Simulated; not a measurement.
Consider the silylene formation by 1,1-elimination: `O=C[SiH](O)Cl` → `C=O` + `O[Si]Cl`.

Computed with an electronic-structure code on PBE0-D4/def2-TZVP structures; ΔE is electronic, products minus reactants. CCSD(T)/CBS is the MP2 limit (def2-TZVPP, def2-QZVPP) plus CCSD(T) − MP2 in def2-TZVPP, frozen cores. This one scheme is used for every species. Functionals use def2-TZVPP. B3LYP here is the variant with VWN-RPA as its local correlation; programs differ in this. HSE06 is defined as in plane-wave codes. Each species was taken in one conformer, which may not be the lowest.

| level | ΔE (kcal/mol) | difference from CCSD(T)/CBS |
| --- | --- | --- |
| PBE-D4 | 27.3 | -1.8 |
| BLYP-D4 | 23.4 | -5.7 |
| r2SCAN-D4 | 32.2 | 3.1 |
| PBE0-D4 | 30.4 | 1.3 |
| HSE06-D4 | 30.3 | 1.2 |
| BHLYP-D4 | 30.0 | 0.9 |
| CAM-B3LYP-D4 | 28.8 | -0.3 |
| PBE | 25.4 | -3.7 |
| revPBE | 21.8 | -7.3 |
| BLYP | 19.3 | -9.8 |
| PBE0 | 28.7 | -0.4 |
| B3LYP | 23.4 | -5.7 |
| CAM-B3LYP | 27.0 | -2.1 |
| LC-ωPBE | 32.4 | 3.3 |
| SCS-MP2/def2-TZVPP | 28.7 | -0.4 |
| HF/def2-QZVPP | 26.7 | -2.4 |
| CCSD(T)/CBS | 29.1 | 0 |

Largest T1 diagnostic among the species: 0.015.

In def2-TZVPP, CCSD(T) changes the Hartree–Fock value by +1.1 kcal/mol (the triples alone add +0.3 kcal/mol) and MP2 changes it by +3.8 kcal/mol. The D4 term adds +3.1 kcal/mol with B3LYP and +1.7 kcal/mol with PBE0; it sums over pairs of atoms, weighted by their polarisabilities, and B3LYP, whose exchange is more repulsive, gets the larger term. Leaving LDA and LC-ωPBE aside and taking each functional with its dispersion term where it has one, the values, not all of them listed here, spread over 9.8 kcal/mol, from BLYP-D4 to r2SCAN0-D4. LDA lies +8.0 kcal/mol from PBE without D4.

CCSD(T)/CBS has its own doubt, a few kJ/mol and more with outer-core shells, so smaller differences from it don't rank the levels.

Wall-clock times of runs on species here (4 to 8 atoms): HSE06-D4/def2-TZVPP single point (2 runs), 0.45 to 1.2 s each; BHLYP-D4/def2-TZVPP single point (3 runs), 0.35 to 3 s each; CAM-B3LYP-D4/def2-TZVPP single point (3 runs), 0.4 to 3.1 s each; r2SCAN0-D4/def2-TZVPP single point (3 runs), 0.7 to 4.3 s each; PBE0-D4/def2-TZVP relaxation (3 runs), 4.1 to 34 s each; PBE0-D4/def2-TZVP vibrational analysis (3 runs), 4 s to 1.8 min each. They ran on 2 threads of Intel Xeon Platinum 8581C (where recorded). Some hosts were shared, and the program was a development build.
